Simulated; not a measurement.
Input:

Input:
```yaml
crystal:
  periodic: [false, false, false]
  atoms:
    - {symbol: Si, position_ang: [0.34014473, 0.35992564, 0.86450061]}
    - {symbol: F, position_ang: [1.00502106, 1.37272807, -0.30640806]}
    - {symbol: Cl, position_ang: [-0.81218917, -1.02314775, -0.54972565]}
basis:
  gaussian:
    orbitals: STO-3G
total_charge: -1
magnetization: {spin_polarized: true, initial_magnetization: 1}
correlation: {method: ccsd_t, electrons: outside_noble_gas}
```

Which total energy does the run end on?

-838.16137 Eh (CCSD(T)/STO-3G). The basis has 23 functions.
